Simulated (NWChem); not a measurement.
System meant: C₂H₄O₂; SMILES O1COC1

The following NWChem deck was run.

```
start job
memory heap 200 mb stack 900 mb global 1100 mb
geometry units angstroms noautoz
  C      0.968922     0.000000     0.000000
  O      0.000000    -1.024093     0.000000
  C     -0.968922     0.000000     0.000000
  O      0.000000     1.024093     0.000000
  H      1.607489     0.000000    -0.906781
  H      1.607489     0.000000     0.906781
  H     -1.607489     0.000000     0.906781
  H     -1.607489     0.000000    -0.906781
end
basis spherical
  C library def2-svp
  O library def2-svp
  H library def2-svp
end
dft
  odft
  mult 2
  xc xpbe96 cpbe96
  iterations 150
  mulliken
end
task dft energy
```

End of the output:

```
 Summary of "ao basis" -> "" (spherical)
 ------------------------------------------------------------------------------
       Tag                 Description            Shells   Functions and Types
 ---------------- ------------------------------  ------  ---------------------
 C                          def2-svp                 6       14   3s2p1d
 O                          def2-svp                 6       14   3s2p1d
 H                          def2-svp                 3        5   2s1p

  pbe96 is a nonlocal functional; adding pw91lda local functional.

                                 NWChem DFT Module
                                 -----------------

 Summary of "ao basis" -> "ao basis" (spherical)
 ------------------------------------------------------------------------------
       Tag                 Description            Shells   Functions and Types
 ---------------- ------------------------------  ------  ---------------------
 C                          def2-svp                 6       14   3s2p1d
 O                          def2-svp                 6       14   3s2p1d
 H                          def2-svp                 3        5   2s1p

      Symmetry analysis of basis
      --------------------------

        ag         18
        au          3
        b1g         7
        b1u        10
        b2g         8
        b2u        11
        b3g         5
        b3u        14

  number of electrons :                   32
  multiplicity        :                    2
 ------------------------------------------------------------------------
  no. of electrons and multiplicity not compatible                  32
 ------------------------------------------------------------------------
 ------------------------------------------------------------------------
  current input line :
    25: task dft energy
 ------------------------------------------------------------------------
 ------------------------------------------------------------------------
 There is an error in the input file
 ------------------------------------------------------------------------
 For more information see the NWChem manual at https://nwchemgit.github.io

0: no. of electrons and multiplicity not compatible:Received an Error in Communication
```

### Question
Find the fault in this run and fix the input.

### Answer
The program refused the input. Cause: the multiplicity doesn't fit the number of electrons (an even count wants an odd multiplicity, and the reverse). This input runs:
```
start job
memory heap 200 mb stack 900 mb global 1100 mb
geometry units angstroms noautoz
  C      0.968922     0.000000     0.000000
  O      0.000000    -1.024093     0.000000
  C     -0.968922     0.000000     0.000000
  O      0.000000     1.024093     0.000000
  H      1.607489     0.000000    -0.906781
  H      1.607489     0.000000     0.906781
  H     -1.607489     0.000000     0.906781
  H     -1.607489     0.000000    -0.906781
end
basis spherical
  * library def2-svp
end
dft
  xc xpbe96 cpbe96
  iterations 150
  mulliken
end
task dft energy
```
It converges to -228.57187 Ha (PBE/def2-SVP).
